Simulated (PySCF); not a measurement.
A series of related molecules.

All values: wB97X-D/def2-SVPD (PySCF) at GFN2-xTB geometries, gas phase, one conformer each. Core orbitals are frozen in the response; Δα² is half the sum of the squared differences of the principal polarisabilities.

(1) Rank by mean static polarisability, highest first.
A. `COc1ccn([SiH3])c1`
B. `C=NC1=CN([SiH3])C=C1`
C. `CSc1ccn([SiH3])c1`
D. `[H]/N=C\c1ccn([SiH3])c1`

(2) Rank by HOMO–LUMO gap, highest first.
A. `[H]/N=C\C1=CN([SiH3])C=C1`
B. `C=Nc1ccn([SiH3])c1`
C. `COC1=CN([SiH3])C=C1`
D. `CSc1ccn([SiH3])c1`
E. `NCC1=CN([SiH3])C=C1`

(3) Rank by dipole moment, lowest first.
A. `[H]/[N:1]=[CH:2]\[c:3]1[cH:4][cH:5][n:6]([SiH3:7])[cH:8]1` with N1–C2–C3–C4 180°
B. `[CH3:1][O:2][c:3]1[cH:4][cH:5][n:6]([SiH3:7])[cH:8]1` with C1–O2–C3–C4 180°
C. `[NH2:1][CH2:2][c:3]1[cH:4][cH:5][n:6]([SiH3:7])[cH:8]1` with H–N1–C2–C3 -59° and 58°, N1–C2–C3–C4 -84°

## Answers

(1) C (16.49 Å³), B (15.20 Å³), D (14.60 Å³), A (13.98 Å³).

(2) E (9.80 eV), C (9.56 eV), A (9.31 eV), D (9.13 eV), B (8.99 eV).

(3) B (2.15 D), C (2.73 D), A (4.73 D).

All values together:

```tsv
SMILES	formula	μ (D)	HOMO (eV)	LUMO (eV)	α (Å³)	Δα (Å³)	electrons	α per electron (Å³)
NCc1ccn([SiH3])c1	C5H10N2Si	2.73	-7.98	1.82	14.62	6.43	68	0.215
C=Nc1ccn([SiH3])c1	C5H8N2Si	2.16	-7.94	1.05	15.20	11.13	66	0.230
CSc1ccn([SiH3])c1	C5H9NSSi	2.81	-7.38	1.75	16.49	8.45	76	0.217
[H]/N=C\c1ccn([SiH3])c1	C5H8N2Si	4.73	-8.34	0.97	14.60	8.49	66	0.221
COc1ccn([SiH3])c1	C5H9NOSi	2.15	-7.70	1.86	13.98	6.35	68	0.206
```

Conformers: `[NH2:1][CH2:2][c:3]1[cH:4][cH:5][n:6]([SiH3:7])[cH:8]1` with H–N1–C2–C3 -59° and 58°, N1–C2–C3–C4 -84°; `[CH2:1]=[N:2][c:3]1[cH:4][cH:5][n:6]([SiH3:7])[cH:8]1` with C1–N2–C3–C4 -11°; `[CH3:1][S:2][c:3]1[cH:4][cH:5][n:6]([SiH3:7])[cH:8]1` with C1–S2–C3–C4 171°; `[H]/[N:1]=[CH:2]\[c:3]1[cH:4][cH:5][n:6]([SiH3:7])[cH:8]1` with N1–C2–C3–C4 180°; `[CH3:1][O:2][c:3]1[cH:4][cH:5][n:6]([SiH3:7])[cH:8]1` with C1–O2–C3–C4 180°.

Time and hardware: 5 timed runs behind this (TDDFT wB97X-D/def2-SVPD; inputs of 16 to 18 atoms) took 53 s to 2.1 min of wall time each (median 60 s), on one thread of various Arm Neoverse and Intel Xeon processors (where recorded). Some hosts were shared with other jobs, which can slow a run.
